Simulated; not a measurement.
Task: The curium ion Cm46+, 50 electrons, occupied as [Kr] 4d10 4f4. Calculated with a radial shooting solver on a logarithmic mesh with Libxc functionals: scalar-relativistic Kohn-Sham, SCAN, spin-polarised, spherical densities, finite nucleus; open shells are filled with parallel spins first (spin-orbit coupling, left out, can overturn this in heavy ions); meta-GGA in the generalised Kohn-Sham scheme; Fermi nuclear charge, rms radius 5.8153 fm. Some entries of the table are withheld. Estimate them.

orbital  occ.  eigenvalue (eV)  <1/r> (bohr^-1)
1s down     1        -130880.8            132.6
1s up       1        -130880.8            132.6
2s up       1        -26569.49            31.32
2s down     1        -26568.96            31.32
2p up       3        -22107.59            25.52
2p down     3        -22107.10            25.52
3s up       1        -8310.114            11.56
3s down     1        -8301.937            11.57
3p up       3        -7074.591            9.949
3p down     3        -7065.236            9.962
3d up       5              (1)            9.166
3d down     5              (2)            9.177
4s up       1        -3498.440            5.311
4s down     1        -3485.827            5.297
4p up       3        -3066.722              (3)
4p down     3        -3055.211              (4)
4d up       5        -2673.656            4.331
4d down     5        -2661.618            4.318
4f up       4        -2305.175            4.055

Result: 
(1) 3d up eigenvalue (eV): -6077.721
(2) 3d down eigenvalue (eV): -6070.019
(3) 4p up <1/r> (bohr^-1): 4.702
(4) 4p down <1/r> (bohr^-1): 4.689

Timing: the calculation behind this took 0.21 s on one thread (processor not recorded).
